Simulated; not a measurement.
One change: `[CH3][Al]([NH2])[OH]` becomes `[CH3][Al]([OH])[SiH2]O`.

PBE0-D4/def2-TZVP geometries, multiplicity 1. Each molecule was computed in one conformer, which needn't be the lowest.

| property | `[CH3][Al]([NH2])[OH]` |
| --- | --- |
| HOMO energy (ωB97M-V/def2-TZVPP) / eV | -9.69 |
| HOMO–LUMO gap (B3LYP/def2-TZVPP) / eV | 6.83 |
| HOMO energy (PBE0/def2-TZVPP) / eV | -7.27 |
| LUMO energy (PBE0/def2-TZVPP) / eV | 0.13 |
| size of the dipole moment (ωB97M-V/def2-TZVPP) / D | 1.82 |
| HOMO energy (B3LYP/def2-TZVPP) / eV | -7.02 |

Question: What does the change do to each property? (An estimate is asked.)

Answer: the program gave:
```
                                          property  `[CH3][Al]([OH])[SiH2]O`  shift
             HOMO energy (ωB97M-V/def2-TZVPP) / eV                     -8.94   0.75
             HOMO–LUMO gap (B3LYP/def2-TZVPP) / eV                      5.39  -1.44
                HOMO energy (PBE0/def2-TZVPP) / eV                     -6.91   0.36
                LUMO energy (PBE0/def2-TZVPP) / eV                     -1.15  -1.28
size of the dipole moment (ωB97M-V/def2-TZVPP) / D                      1.12  -0.70
               HOMO energy (B3LYP/def2-TZVPP) / eV                     -6.73   0.29
```

With PBE0 the HOMO rises by 0.36 eV and the LUMO falls by 1.28 eV, so the gap narrows by about 1.64 eV. PBE moves the HOMO by 0.11 eV and ωB97M-V by 0.75 eV. Dipoles are sizes alone; their direction can turn.

B3LYP here is the variant with VWN-RPA as its local correlation; programs differ in this.

Positive LUMOs are unbound, so they and the gaps depend on the basis.

Wall times of runs on species here (10 to 12 atoms): PBE0-D4/def2-TZVPP single point (2 runs), 2.8 to 3.4 s each on 2 to 4 threads; B97M-V/def2-TZVPP single point, 7 s on 2 threads; wB97M-V/def2-TZVPP single point (2 runs), 11 to 12 s each on 2 to 4 threads; PBE0-D4/def2-TZVP relaxation (2 runs), 21 to 58 s each on 2 to 4 threads; PBE0-D4/def2-TZVP vibrational analysis, 2.2 min on 2 threads. The processor was Intel Xeon Platinum 8375C (where recorded). Some hosts were shared, so the times are rough. The program was a development build.
